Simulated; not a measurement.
CH5FGaNO (`C[O][Ga]([NH2])[F]`) at its PBE0-D4/def2-TZVP geometry, where that method's forces vanish. Charge 0, multiplicity 1.

```xyz
10

C    -0.0481   -1.5577    0.7769
O    -1.0003   -0.9116   -0.0328
Ga   -0.7063    0.6904   -0.7220
N     0.8105    1.6530   -0.5795
F    -2.0020    1.3138   -1.7107
H     0.9543   -1.5694    0.3294
H     0.0271   -1.0984    1.7708
H    -0.3624   -2.5962    0.9128
H     1.4932    1.4628    0.1338
H     0.8339    2.6134   -0.8786
```

**Question.** What forces (eV/Å) does ωB97M-V/def2-TZVPP give on these atoms? (Best estimate.)

**Answer.** The calculation gave: 
```
C1   0.216 -0.193  0.210
O2  -0.163  0.082 -0.116
Ga3  0.043 -0.022  0.007
N4   0.015  0.028  0.036
F5  -0.078  0.038 -0.054
H6  -0.090  0.009  0.032
H7  -0.009 -0.036 -0.095
H8   0.041  0.096 -0.005
H9  -0.001  0.028 -0.032
H10  0.027 -0.030  0.017
```

Wall-clock times of runs on this molecule (10 atoms): PBE0-D4/def2-TZVPP single point, 2.5 s; PBE0-D4/def2-TZVP vibrational analysis, 2.1 min. They ran on 4 threads of Arm Neoverse V2. The hosts were shared with other jobs. The program was a development build.
